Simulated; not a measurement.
Values are calculated unless marked as measured or tabulated.
Minus the highest occupied eigenvalue (eV) across the periodic table, neutral atoms in their NIST ground configurations, period by period with the f blocks last; some elements are not shown. Code: a radial shooting solver on a logarithmic mesh with Libxc functionals. Model: scalar-relativistic Kohn-Sham, r2SCAN, spin-polarised, spherical densities, finite nucleus; open shells are filled with parallel spins first (spin-orbit coupling, left out, can overturn this in heavy ions); meta-GGA in the generalised Kohn-Sham scheme; Fermi nuclear charge, rms radius of each element as measured or else 0.836 A^(1/3) + 0.57 fm.

He 16.537
Li 3.265  Be 5.747  B 4.029  C 6.382  N 8.890  O 6.785  F 10.357  Ne 13.968
Mg 4.818  Al 3.057  Si 4.836  P 6.684  S 5.875  Cl 8.288  Ar 10.711
K 2.595  Ca 3.832  Sc 3.418  Ti 4.243  V 4.362  Cr 3.871  Mn 4.556  Fe 4.501  Co 5.404  Ni 5.702  Cu 4.913  Zn 6.220  Ga 2.960  Ge 4.667  As 6.310  Se 5.573  Br 7.667  Kr 9.651
Rb 2.495  Sr 3.580  Zr 4.111  Nb 3.851  Mo 4.819  Tc 4.344  Ru 3.457  Rh 4.831  Pd 4.022  Ag 4.961  Cd 5.849  In 2.870  Sn 4.398  Sb 5.827  Te 5.158  I 6.931  Xe 8.585
Cs 2.322  Ba 3.267  Lu 1.911  Hf 3.177  Ta 4.432  W 4.850  Re 4.912  Os 4.444  Ir 5.973  Pt 5.604  Au 6.375  Hg 7.038  Tl 2.672  Pb 4.184  Bi 5.539  Po 4.817  At 6.511  Rn 8.047
Fr 2.434  Ra 3.325  Lr 2.209  Rf 2.540  Db 3.619  Sg 4.674  Bh 5.704  Hs 3.533
La 3.333  Ce 3.377  Pr 1.768  Pm 3.310  Sm 3.442  Eu 3.465  Gd 3.028  Dy 0.781  Ho 1.427  Er 2.004  Tm 2.522  Yb 2.992
Ac 2.433  Th 3.568  Pa 2.703  U 2.744  Np 2.717  Pu 3.166  Am 3.615  Cm 2.519  Bk 1.413  Cf 2.430  Es 3.393  Fm 4.088  Md 4.151  No 4.212

Cost: 103 timed runs behind this took 0.12 to 5.1 s of wall time each (median 0.32 s), on one thread (processor not recorded).
